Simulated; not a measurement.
Reactions of C₂H₅BO, SMILES `BC(C)=O`.

Gas-phase electronic energies from the program, PBE0-D4/def2-TZVP geometries. CCSD(T)/CBS adds triple-zeta CCSD(T) − MP2 to the extrapolated MP2 energy (def2 sets, frozen cores). This one scheme is used for every species. DFT in def2-TZVPP. def2 core potentials past Kr. For Sn outer-core shells are correlated without core-valence functions, which leaves a few kJ/mol of doubt a bond. One conformer a species, not always the lowest. Close contacts that the SMILES don't draw, and that count in the energies: O···B 1.75 Å in `BC(C)=O`.

| reaction | MP2/CBS(def2) (kJ/mol) | ωB97X-V (kJ/mol) | PBE-D4 (kJ/mol) | CCSD(T)/CBS(def2) (kJ/mol) |
| --- | --- | --- | --- | --- |
| `BC(C)=O` + `OC[SiH2]F` → `COC[SiH2]F` + `BC=O` | 98 | 90 | 94 | 90 |
| `BC(C)=O` + `C=N` → `BN=C` + `CC=O` | -114 | -114 | -121 | -115 |
| `BC(C)=O` + `BC` → `BBC` + `CC=O` | 18 | 8 | 14 | 9 |
| `BC(C)=O` + H₂O → `BC(=O)O` + CH₄ | -41 | -57 | -52 | -46 |
| `BC(C)=O` + `[OH][SnH2][OH]` → `[BH2][SnH2][OH]` + `CC(=O)O` | 26 | 9 | 19 | 17 |
| `BC(C)=O` + `C[SiH](F)B[SiH3]` → `B[SiH](C)B[SiH3]` + `CC(=O)F` | 161 | 139 | 130 | 148 |
| `BC(C)=O` + `CCBCN` → `BCBCC` + `CC(N)=O` | -137 | -136 | -127 | -133 |
| `BC(C)=O` → `B1CCO1` | -131 | -126 | -111 | -128 |

Largest T1 diagnostic: 0.021, for `BC=O`.

Wall-clock times of runs on species here (3 to 15 atoms): PBE-D4/def2-TZVPP single point (22 runs), 0.25 to 3.5 s each; PBE0-D4/def2-TZVP vibrational analysis (18 runs), 0.8 s to 2.2 min each. They ran on 2 to 4 threads of various Arm Neoverse and Intel Xeon processors (where recorded). Some hosts were shared, and the program was a development build.
